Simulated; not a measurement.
A set of 12 reactions (group exchange), with CCSD(T)/CBS values in kJ/mol:

| reaction | ΔE |
| --- | --- |
| `C[Si](F)(P)Cl` + `CC1CCCC1` → `C[Si](C)(P)Cl` + `FC1CCCC1` | 163.1 |
| `N[SiH2]C[TeH]` + SiH₄ → `[SiH3][SiH2]C[TeH]` + NH₃ | 47.9 |
| `C=C[SiH](F)C#N` + CH₄ → `C[SiH](F)C#N` + `C=C` | 2.4 |
| `C=CBCI` + SiH₄ → `C=CBC[SiH3]` + HI | -29.0 |
| `CCCCCCN` + `CCCC#N` → `CCCCCCCCCC#N` + NH₃ | -21.3 |
| `[AlH2][SiH]1CBC1` + `CC(C)(C)O` → `B1C[SiH2]C1` + `CC(C)(C)[O][AlH2]` | -131.6 |
| `N=C=C[SiH2][SiH3]` + `OBOCF` → `OBO[SiH2][SiH3]` + `N=C=CCF` | -76.0 |
| `ClC[SiH2]CCl` + `[SbH3]` → `ClC[SiH2][SbH2]` + `CCl` | -42.3 |
| `C=C(C)CC(C)C` + `CCS` → `CC(C)CCS` + `C=C(C)C` | -5.2 |
| `O[SiH2][SiH](F)F` + `BC` → `CB[SiH](F)F` + `O[SiH3]` | 2.4 |
| `C[SiH](Cl)[SeH]` + `[F][InH][Cl]` → `[F][In]([Cl])[SeH]` + `C[SiH2]Cl` | -37.7 |
| `N[SiH2]C[TeH]` + `C=C` → `C=CC[TeH]` + `N[SiH3]` | 41.5 |

Computed with an electronic-structure code on PBE0-D4/def2-TZVP structures; ΔE is electronic, products minus reactants. CCSD(T)/CBS adds triple-zeta CCSD(T) − MP2 to the extrapolated MP2 energy (def2 sets, frozen cores). This one scheme is used for every species. DFT in def2-TZVPP. B3LYP here is the variant with VWN-RPA as its local correlation; programs differ in this. def2 core potentials past Kr. For I, In, Sb, Se, Te outer-core shells are correlated without core-valence functions, which leaves a few kJ/mol of doubt a bond. Scalar relativity is left out up to krypton. Each species was taken in one conformer, which may not be the lowest. Close contacts that the SMILES don't draw, and that count in the energies: I···B 2.67 Å in `C=CBCI`.

(1) Give the mean, mean absolute and largest difference (level minus CCSD(T)/CBS, kJ/mol) for: PBE-D4, r2SCAN-D4, B3LYP-D4, B2PLYP, PBE, B3LYP, HF/def2-TZVPP, MP2/def2-TZVPP, SCS-MP2/def2-TZVPP, CCSD/def2-TZVPP, CCSD(T)/def2-TZVPP, SCS-MP2/def2-QZVPP, MP2/CBS(def2), CCSD/CBS(def2). (Best estimate.)

The largest T1 diagnostic in the set is 0.015, for `[F][InH][Cl]` (customary mark 0.02).

CCSD(T)/CBS is a level of theory with its own doubt, and the functionals carry their triple-zeta basis error, so these figures describe this set and don't rank the functionals.

Answers

(1) The calculation gave: 
```
             level  mean  mean absolute  largest
            PBE-D4   0.9            8.3     19.1
         r2SCAN-D4   0.4            4.2     -8.5
          B3LYP-D4  -0.4            3.9     -8.7
            B2PLYP   0.8            4.6     15.5
               PBE   1.9            9.0     21.0
             B3LYP   1.1            6.3     27.1
     HF/def2-TZVPP   0.5           10.3     33.1
    MP2/def2-TZVPP   0.4            3.4     -7.6
SCS-MP2/def2-TZVPP   0.6            4.0     11.0
   CCSD/def2-TZVPP  -0.1            2.9      7.5
CCSD(T)/def2-TZVPP   0.3            1.9      7.0
SCS-MP2/def2-QZVPP   0.5            3.8     10.6
     MP2/CBS(def2)   0.2            3.3     -8.1
    CCSD/CBS(def2)  -0.4            1.9      4.0
```

Wall-clock times of runs on species here (2 to 30 atoms): PBE-D4/def2-TZVPP single point (44 runs), 0.3 to 17 s each on 2 to 4 threads, plus one NVIDIA H100 GPU for 6 of the runs; r2SCAN-D4/def2-TZVPP single point (44 runs), 0.6 to 21 s each on 2 to 4 threads, plus one NVIDIA H100 GPU for 6 of the runs; B3LYP-D4/def2-TZVPP single point (44 runs), 0.4 to 32 s each on 2 to 4 threads, plus one NVIDIA H100 GPU for 6 of the runs; MP2/def2-QZVPP single point (34 runs), 3.3 to 54 s each on 2 to 4 threads, plus one NVIDIA H100 GPU for 6 of the runs; PBE0-D4/def2-TZVP relaxation (44 runs), 0.85 s to 2.8 min each on 2 to 4 threads, plus one NVIDIA H100 GPU for 6 of the runs; PBE0-D4/def2-TZVP vibrational analysis (32 runs), 1.7 s to 5.5 min each on 2 to 4 threads. They ran on various AMD EPYC, Arm Neoverse and Intel Xeon processors (where recorded). Some hosts and some GPUs were shared, and the program was a development build.
